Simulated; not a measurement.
# Ligand exchange: Cd(CH3)(SH) + C4H10S → Cd(SH)2 + C5H12

Gas-phase species: Cd(CH3)(SH), singlet; C4H10S (1-butanethiol) `CCCCS`, singlet; Cd(SH)2, singlet; C5H12 (pentane) `CCCCC`, singlet. The partners trade CH3 for SH: Cd–CH3 and C–SH bonds give way to Cd–SH and C–CH3.

Shapes, held fixed at every level: PBE0-D4/def2-TZVP. Flexible molecules stand in one conformer, not always the lowest. Programs: an electronic-structure code. Electronic energies: no zero-point or thermal term.

| level | kind | ΔE (kJ/mol) | less CCSD(T)/def2-TZVPP |
| --- | --- | --- | --- |
| HF/def2-SVP | Hartree–Fock | -142.9 | -37.4 |
| HF/def2-TZVPP | Hartree–Fock | -131.2 | -25.7 |
| SPW92/def2-TZVPP | LDA | -103.9 | +1.6 |
| r2SCAN-D4/def2-TZVPP | meta-GGA | -110.0 | -4.5 |
| B3LYP-D4/def2-TZVPP | global hybrid | -109.5 | -4.0 |
| MP2/def2-SVP | perturbation theory | -119.6 | -14.1 |
| CCSD/def2-TZVPP | coupled cluster or CI | -109.3 | -3.8 |
| CCSD(T)/def2-TZVPP | coupled cluster or CI | -105.5 | 0.0 |

The highest level, CCSD(T)/def2-TZVPP, gives ΔE = -105.5 kJ/mol; the levels span -142.9 to -103.9. The column of differences is taken from that level and isn't an error. No measured value is set beside it here. For atoms past krypton def2 sets carry core potentials with scalar relativity. Outer-core shells of Cd are correlated, in sets that cover them unevenly.

Time and hardware: 22 timed runs behind this (inputs of 5 to 17 atoms) took 0.95 s to 18 min of wall time each (median 7.8 s), on 2 to 4 threads of AMD EPYC 7R13 or Arm Neoverse V1 (where recorded), plus one NVIDIA H100 GPU for 5 of the runs. Some hosts and some GPUs were shared with other jobs. The program was a development build.
